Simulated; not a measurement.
**How the barrier moves along a series**

Four-centre ligand exchange: in every member these bonds form or tighten: Cl–Si, H–H; these break or loosen: Cl–H, H–Si. Only the spectator groups change.

Gas-phase electronic energies, without zero-point energy, by CCSD(T) at an estimated basis limit (MP2 extrapolated from triple and quadruple zeta, plus CCSD(T) − MP2 in triple zeta); the program, def2-TZVPP and QZVPP, frozen cores, on PBE0-D4/def2-TZVP structures. Extrapolation: Hartree–Fock as exp(−7.88 √X), correlation as X^−2.97. All energies, in kcal/mol, count from the separated reactants, without counterpoise correction; the start and end structures are the complexes reached by relaxing down from the saddle, and deeper ones may exist. Brackets give SMILES, or, where every atom is bracketed, only which atoms are joined. Steps whose reference was doubtful or whose search ended elsewhere are left out.

| reactants | products | start structure | saddle | end structure | saddle by PBE-D4/TZ |
| --- | --- | --- | --- | --- | --- |
| SiH₄O ([OH][SiH3]) + HCl | SiH₃ClO ([OH][SiH2][Cl]) + H₂ | -2.57 | 29.33 | -22.42 | 20.13 |
| Si₂H₆ ([SiH3][SiH3]) + HCl | Si₂H₅Cl ([SiH3][SiH2][Cl]) + H₂ | -1.42 | 35.32 | -17.47 | 27.23 |
| Si₂H₆O ([SiH3][O][SiH3]) + HCl | Si₂H₅ClO ([SiH3][O][SiH2][Cl]) + H₂ | -1.93 | 32.08 | -22.77 | 22.96 |
| C₃H₁₀Si (C[SiH](C)C) + HCl | C₃H₉ClSi (C[Si](C)(C)Cl) + H₂ | -2.49 | ? | -23.95 | 23.55 |

Problem. What is the height of the saddle for C₃H₁₀Si (C[SiH](C)C) + HCl? (To be estimated.)

Solution. By the calculation: 31.24 kcal/mol relative to the separated reactants, between the members at 29.33 and 32.08; above its start structure the barrier is 31.24 − (-2.49) ≈ 33.72 kcal/mol.

Problem. How do the PBE-D4 saddles lie against the coupled-cluster estimate?

Solution. All lower, by 7.69 to 9.20 kcal/mol.

T1 diagnostic: at most 0.013.

For scale, one of the runs: CCSD(T)/def2-TZVPP, 331 basis functions, launched by `dft run in.yaml --threads 8 --pin off --events-out ev --progress --plain --max-ram 19148MiB`. Time: 3.6 min of wall clock on 8 CPU threads of an Intel Xeon; the host was shared. Peak host memory: 14 GiB.
